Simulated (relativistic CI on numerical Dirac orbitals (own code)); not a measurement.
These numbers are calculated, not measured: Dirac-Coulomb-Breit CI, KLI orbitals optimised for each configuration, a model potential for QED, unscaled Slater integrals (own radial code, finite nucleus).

The strongest absorption lines from the ground level of an ion, among the configurations computed and to levels below about 42400 eV (vacuum wavelength in nm, gf): 0.02942 (0.023), 0.02982 (0.024), 0.03215 (0.051), 0.03312 (0.061), 0.04019 (0.15), 0.04407 (0.27), 0.13179 (0.55), 3.7437 (0.0067).

Q: Which ion is it?
A. Ac⁸⁶⁺
B. Bh¹⁰²⁺
C. Cf⁹⁵⁺
D. Bh¹⁰⁴⁺

A: D. Bh¹⁰⁴⁺ has 3 electrons and the ground level 2s 2S_1/2; the strongest line goes to 2p 2P°_3/2. The pattern of lines fixes the number of electrons, and along that sequence the line energies rise steadily with the charge (about as its square where n changes within one kind of shell, about linearly where n is kept but much faster in heavy ions where fine structure, which grows about as Z⁴, sets the gap, and irregularly where shells cross), which fixes Z. Configurations outside the model, such as inner-shell arrays, can give stronger lines. At this charge energies of transitions that change n are usually good to better than 1 %, and those within a shell (Δn = 0) to a few per cent.

The calculation behind this took 0.69 s (wall time) on one thread (processor not recorded).
